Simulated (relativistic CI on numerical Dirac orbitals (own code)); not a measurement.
# Bk88+: sensitivity of the levels to the model

Base calculation: Dirac-Coulomb-Breit CI, KLI orbitals optimised for each configuration, model QED, unscaled Slater integrals.

CI space (outside the closed core 1s2): 2s²2p⁵, 2s2p⁶, 2s²2p⁴3s, 2s²2p⁴3p, 2s²2p⁴3d, 2p⁶3s, 2p⁶3p, 2p⁶3d, 2s2p⁵3s, 2s2p⁵3p, 2s2p⁵3d, 2s²2p⁴4s, 2s²2p⁴4p, 2s²2p⁴4d, 2s²2p⁴4f, 2s²2p³3s². Levels of other configurations are missing.

Variants: (1) configuration mixing switched off; (2) only the first 3 configurations. Shifts of the energy above 2s²2p⁵ ²P°3/2, in eV, for the lowest level and the first level of each name with at least 55 % of one term (blank where a level changes its place among those of its configuration and J or its character, or is not in the variant):

```
          Level     Base  Δ(1)  Δ(2)
  2s²2p⁵ ²P°3/2      0.0   0.0   0.0
  2s²2p⁵ ²P°1/2   5105.8  -1.1  -1.1
    2s2p⁶ ²S1/2   5857.9  +0.3  +0.2
 2s²2p⁴3s ⁴P5/2  14410.6  -1.5  -1.5
 2s²2p⁴3s ²P3/2  14427.1  -1.4  -1.4
 2s²2p⁴3s ²S1/2  14510.4  +0.2  +0.2
2s²2p⁴3p ²P°1/2  14719.9  +0.1      
2s²2p⁴3p ⁴D°7/2  16083.9  -1.8      
 2s²2p⁴3d ²D3/2  16386.9  -0.2      
 2s²2p⁴3d ⁴F9/2  16597.3  -2.0      
 2s²2p⁴3d ²P1/2  16618.7  -2.1      
 2s²2p⁴3s ⁴P3/2  19546.2  -0.8  -0.8
 2s²2p⁴3s ²P1/2  19560.3  -1.1  -1.1
 2s²2p⁴3s ²D5/2  19563.1  -1.2  -1.2
```

At this charge energies of transitions that change n are usually good to better than 1 %, and those within a shell (Δn = 0) to a few per cent.

Ionisation energy from the two ground configurations alone: base 28820.4 eV. The NIST ASD value (theoretical) is 28800 eV.

LS names give the leading component of a level, which can be under half, so a name can repeat, a term be missing and a line seem to break the LS rules.

Time and hardware: 3 timed runs behind this needed 0.42 to 1.3 s of wall time each, on one thread (processor not recorded).
